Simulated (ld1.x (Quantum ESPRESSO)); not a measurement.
# LDA (PZ) ultrasoft dataset for thulium (Tm), fully relativistic all-electron reference.

ld1.x (Quantum ESPRESSO) 7.5 was run on this input:

```
&input
   title='Tm', zed=69., rel=2, dft='PZ', iswitch=3,
   config='[Xe] 4f13 5d1 6s1 6p0', rel_dist='average',
   nld=7, rlderiv=3.20, eminld=-6.0, emaxld=5.0, deld=0.02
 /
 &inputp
   pseudotype=3, tm=.true., lloc=-2, rcloc=2.70,
   nlcc=.false.,
   which_augfun='PSQ', rmatch_augfun=1.15,
   file_pseudopw='Tm.UPF', file_wfcaegen='ae.wfc', file_wfcncgen='nc.wfc', file_beta='beta', file_chi='chi', file_wfcusgen='us.wfc'
 /
8
5S  1  0   2.00   0.00  1.60  2.00  0.0
6S  2  0   1.00   0.00  1.60  2.00  0.0
5P  2  1   6.00   0.00  1.95  2.20  0.0
6P  3  1   0.00   0.00  1.95  2.20  0.0
5D  3  2   1.00   0.00  2.60  2.95  0.0
5D  3  2   0.00   4.15  2.60  2.95  0.0
4F  4  3  13.00   0.00  1.20  1.45  0.0
4F  4  3   0.00   0.20  1.20  1.45  0.0
 &test
   configts(1)='4f13 5s2 5p6 5d1 6s1 6p0'
 /
```

Command:

```bash
ld1.x < Tm.in > Tm.out
```

The program printed (shortened: banner, matrices, multipoles, cross overlaps and the repeated all-electron block are left out):

```
[... start of the log left out ...]

     Wfc 6P LC norm =  0.99998707 SC norm =  0.00001260 missing  0.00000034

     Wfc 6P LC norm =  0.99998897 SC norm =  0.00000903 missing  0.00000200

     Wfc 5D LC norm =  0.99995982 SC norm =  0.00003994 missing  0.00000023

     Wfc 5D LC norm =  0.99996549 SC norm =  0.00003110 missing  0.00000341

     Wfc 4F LC norm =  0.99932686 SC norm =  0.00067314 missing  0.00000000

     Wfc 4F LC norm =  0.99934772 SC norm =  0.00065217 missing  0.00000011
      Wfc-us  5S rcutus= 1.995  Estimated cut-off energy=    13.81 Ry
      Wfc-us  6S rcutus= 1.995  Estimated cut-off energy=    27.82 Ry
      Wfc-us  5P rcutus= 2.205  Estimated cut-off energy=    17.47 Ry
      Wfc-us  5P rcutus= 2.205  Estimated cut-off energy=    17.19 Ry
      Wfc-us  6P rcutus= 2.205  Estimated cut-off energy=    32.23 Ry
      Wfc-us  6P rcutus= 2.205  Estimated cut-off energy=    30.60 Ry
      Wfc-us  5D rcutus= 2.977  Estimated cut-off energy=    12.70 Ry
      Wfc-us  5D rcutus= 2.977  Estimated cut-off energy=    12.65 Ry
      Wfc-us  5D rcutus= 2.977  Estimated cut-off energy=    15.21 Ry
      Wfc-us  5D rcutus= 2.977  Estimated cut-off energy=    15.01 Ry
      Wfc-us  4F rcutus= 1.442  Estimated cut-off energy=    76.86 Ry
      Wfc-us  4F rcutus= 1.442  Estimated cut-off energy=    76.72 Ry
      Wfc-us  4F rcutus= 1.442  Estimated cut-off energy=    90.68 Ry
      Wfc-us  4F rcutus= 1.442  Estimated cut-off energy=    85.51 Ry

     Q pseudized with Bessel functions
     Expected ecutrho=     432.9818 due to l1=  3   l2=  3

 %%%%%%%%%%%%%%%%%%%%%%%%%%%%%%%%%%%%%%%%%%%%%%%%%%%%%%%%%%%%%%%%%%%%%%%%%%%%%%
     Error in routine chargeps (1):
     negative rho
 %%%%%%%%%%%%%%%%%%%%%%%%%%%%%%%%%%%%%%%%%%%%%%%%%%%%%%%%%%%%%%%%%%%%%%%%%%%%%%

     stopping ...
```

The run stopped because the spherical valence density built from the smooth waves and the augmentation charge turned negative at some radius.

The run took about 0.45 s on one core of a shared server CPU.
